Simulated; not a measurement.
Ionisation ladder of erbium, from Er44+ to Er65+. Each ion is in the ground configuration listed by NIST, and IE = E(next ion) - E(this ion). All-electron calculation, Dirac Kohn-Sham, exchange-only PBE, spin-unpolarised, spherical densities, finite nucleus; open shells fill j = l - 1/2 first; Fermi nuclear charge, rms radius 5.2516 fm. Program: a radial shooting solver on a logarithmic mesh with Libxc functionals.

[
 {"species": "Er44+", "configuration": "[Ar] 3d6", "E (hartree)": "-11591.0267", "IE, Delta-SCF (eV)": "3621.5", "<r> HOMO (bohr)": "0.192", "IE, NIST (eV)": "3624", "kind": "theory", "error (eV)": "-2.5"},
 {"species": "Er45+", "configuration": "[Ar] 3d5", "E (hartree)": "-11457.9396", "IE, Delta-SCF (eV)": "3741.7", "<r> HOMO (bohr)": "0.190", "IE, NIST (eV)": "3742", "kind": "theory", "error (eV)": "-0.3"},
 {"species": "Er46+", "configuration": "[Ar] 3d4", "E (hartree)": "-11320.4344", "IE, Delta-SCF (eV)": "3915.5", "<r> HOMO (bohr)": "0.185", "IE, NIST (eV)": "3916", "kind": "theory", "error (eV)": "-0.5"},
 {"species": "Er47+", "configuration": "[Ar] 3d3", "E (hartree)": "-11176.5420", "IE, Delta-SCF (eV)": "4040.7", "<r> HOMO (bohr)": "0.184", "IE, NIST (eV)": "4038", "kind": "theory", "error (eV)": "+2.7"},
 {"species": "Er48+", "configuration": "[Ar] 3d2", "E (hartree)": "-11028.0502", "IE, Delta-SCF (eV)": "4167.2", "<r> HOMO (bohr)": "0.182", "IE, NIST (eV)": "4170", "kind": "theory", "error (eV)": "-2.8"},
 {"species": "Er49+", "configuration": "[Ar] 3d1", "E (hartree)": "-10874.9086", "IE, Delta-SCF (eV)": "4295.1", "<r> HOMO (bohr)": "0.181", "IE, NIST (eV)": "4294", "kind": "theory", "error (eV)": "+1.1"},
 {"species": "Er50+", "configuration": "[Ar]", "E (hartree)": "-10717.0685", "IE, Delta-SCF (eV)": "4645.2", "<r> HOMO (bohr)": "0.208", "IE, NIST (eV)": "4639", "kind": "theory", "error (eV)": "+6.2"},
 {"species": "Er51+", "configuration": "[Ne] 3s2 3p5", "E (hartree)": "-10546.3619", "IE, Delta-SCF (eV)": "4756.7", "<r> HOMO (bohr)": "0.207", "IE, NIST (eV)": "4748", "kind": "theory", "error (eV)": "+8.7"},
 {"species": "Er52+", "configuration": "[Ne] 3s2 3p4", "E (hartree)": "-10371.5555", "IE, Delta-SCF (eV)": "4868.8", "<r> HOMO (bohr)": "0.206", "IE, NIST (eV)": "4866", "kind": "theory", "error (eV)": "+2.8"},
 {"species": "Er53+", "configuration": "[Ne] 3s2 3p3", "E (hartree)": "-10192.6319", "IE, Delta-SCF (eV)": "4981.1", "<r> HOMO (bohr)": "0.205", "IE, NIST (eV)": "4978", "kind": "theory", "error (eV)": "+3.1"},
 {"species": "Er54+", "configuration": "[Ne] 3s2 3p2", "E (hartree)": "-10009.5782", "IE, Delta-SCF (eV)": "5344.2", "<r> HOMO (bohr)": "0.193", "IE, NIST (eV)": "5329", "kind": "theory", "error (eV)": "+15.2"},
 {"species": "Er55+", "configuration": "[Ne] 3s2 3p1", "E (hartree)": "-9813.1842", "IE, Delta-SCF (eV)": "5463.1", "<r> HOMO (bohr)": "0.192", "IE, NIST (eV)": "5455", "kind": "theory", "error (eV)": "+8.1"},
 {"species": "Er56+", "configuration": "[Ne] 3s2", "E (hartree)": "-9612.4176", "IE, Delta-SCF (eV)": "5716.1", "<r> HOMO (bohr)": "0.203", "IE, NIST (eV)": "5695", "kind": "theory", "error (eV)": "+21.1"},
 {"species": "Er57+", "configuration": "[Ne] 3s1", "E (hartree)": "-9402.3556", "IE, Delta-SCF (eV)": "5826.7", "<r> HOMO (bohr)": "0.203", "IE, NIST (eV)": "5815", "kind": "theory", "error (eV)": "+11.7"},
 {"species": "Er58+", "configuration": "[Ne]", "E (hartree)": "-9188.2291", "IE, Delta-SCF (eV)": "12941.1", "<r> HOMO (bohr)": "0.0770", "IE, NIST (eV)": "12918", "kind": "theory", "error (eV)": "+23.1"},
 {"species": "Er59+", "configuration": "[He] 2s2 2p5", "E (hartree)": "-8712.6521", "IE, Delta-SCF (eV)": "13245.9", "<r> HOMO (bohr)": "0.0765", "IE, NIST (eV)": "13217", "kind": "theory", "error (eV)": "+28.9"},
 {"species": "Er60+", "configuration": "[He] 2s2 2p4", "E (hartree)": "-8225.8726", "IE, Delta-SCF (eV)": "13552.5", "<r> HOMO (bohr)": "0.0760", "IE, NIST (eV)": "13548", "kind": "theory", "error (eV)": "+4.5"},
 {"species": "Er61+", "configuration": "[He] 2s2 2p3", "E (hartree)": "-7727.8274", "IE, Delta-SCF (eV)": "13860.4", "<r> HOMO (bohr)": "0.0756", "IE, NIST (eV)": "13855", "kind": "theory", "error (eV)": "+5.4"},
 {"species": "Er62+", "configuration": "[He] 2s2 2p2", "E (hartree)": "-7218.4680", "IE, Delta-SCF (eV)": "15193.5", "<r> HOMO (bohr)": "0.0684", "IE, NIST (eV)": "15146", "kind": "theory", "error (eV)": "+47.5"},
 {"species": "Er63+", "configuration": "[He] 2s2 2p1", "E (hartree)": "-6660.1182", "IE, Delta-SCF (eV)": "15533.4", "<r> HOMO (bohr)": "0.0679", "IE, NIST (eV)": "15511", "kind": "theory", "error (eV)": "+22.4"},
 {"species": "Er64+", "configuration": "[He] 2s2", "E (hartree)": "-6089.2758", "IE, Delta-SCF (eV)": "16025.6", "<r> HOMO (bohr)": "0.0819", "IE, NIST (eV)": "15971", "kind": "theory", "error (eV)": "+54.6"},
 {"species": "Er65+", "configuration": "[He] 2s1", "E (hartree)": "-5500.3451", "IE, Delta-SCF (eV)": "16290.7", "<r> HOMO (bohr)": "0.0816", "IE, NIST (eV)": "16274.6", "kind": "theory", "error (eV)": "+16.1"}
]

Reference values: NIST Atomic Spectra Database (exp. = measured, semi-emp. = semi-empirical, theory = theoretical value adopted there). The ionisation energy per charge of the ion left behind rises most, in proportion, at Er58+ ([Ne]), from 100.46 to 219.34 eV. Spin polarisation and multiplet splitting are left out, so open shells lie too high by an amount that depends on their filling.

Beside tabulated values, note that spin-unpolarised runs miss the spin-polarisation part of the exchange energy of open shells.

Run times: 23 timed runs behind this needed 0.01 to 0.07 s of wall time each (median 0.04 s), on one thread (processor not recorded).
